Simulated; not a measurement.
Consider the formal exchange of groups at the Si–Sn bond: `[SiH3][SnH2][SiH3]` + `CCC(Cl)Cl` → `[SiH3]C(Cl)Cl` + `C[CH2][SnH2][SiH3]`.

Gas-phase electronic energies from the program, PBE0-D4/def2-TZVP geometries. CCSD(T)/CBS adds triple-zeta CCSD(T) − MP2 to the extrapolated MP2 energy (def2 sets, frozen cores). DFT in def2-TZVPP. B3LYP here is the variant with VWN-RPA as its local correlation; programs differ in this. Elements past krypton have def2 core potentials. For Sn outer-core shells are correlated without core-valence functions, which leaves a few kJ/mol of doubt a bond. Each species was taken in one conformer, which may not be the lowest.

```
             level  ΔE (kcal/mol)  difference from CCSD(T)/CBS
            PBE-D4           12.5                          1.9
           PBE0-D4           13.2                          2.6
           ωB97X-V           11.8                          1.2
              PBE0           13.2                          2.6
             B3LYP           11.2                          0.6
     HF/def2-TZVPP           11.8                          1.2
    MP2/def2-TZVPP           10.2                         -0.4
CCSD(T)/def2-TZVPP           10.7                          0.1
     HF/def2-QZVPP           11.5                          0.9
     MP2/CBS(def2)           10.2                         -0.4
       CCSD(T)/CBS           10.6                            0
```

Largest T1 diagnostic among the species: 0.013.

In def2-TZVPP, CCSD(T) changes the Hartree–Fock value by −1.0 kcal/mol (the triples alone add −0.2 kcal/mol) and MP2 changes it by −1.5 kcal/mol.

CCSD(T)/CBS has its own doubt, a few kJ/mol and more with outer-core shells, so smaller differences from it don't rank the levels.

Wall-clock times of runs on species here (8 to 14 atoms): PBE-D4/def2-TZVPP single point (4 runs), 1.6 to 2.6 s each on 2 to 4 threads, plus one NVIDIA H100 GPU for one of the runs; PBE0-D4/def2-TZVP vibrational analysis (3 runs), 85 s to 2.7 min each on 2 to 4 threads. They ran on various AMD EPYC, Arm Neoverse and Intel Xeon processors (where recorded). Some hosts and some GPUs were shared, and the program was a development build.
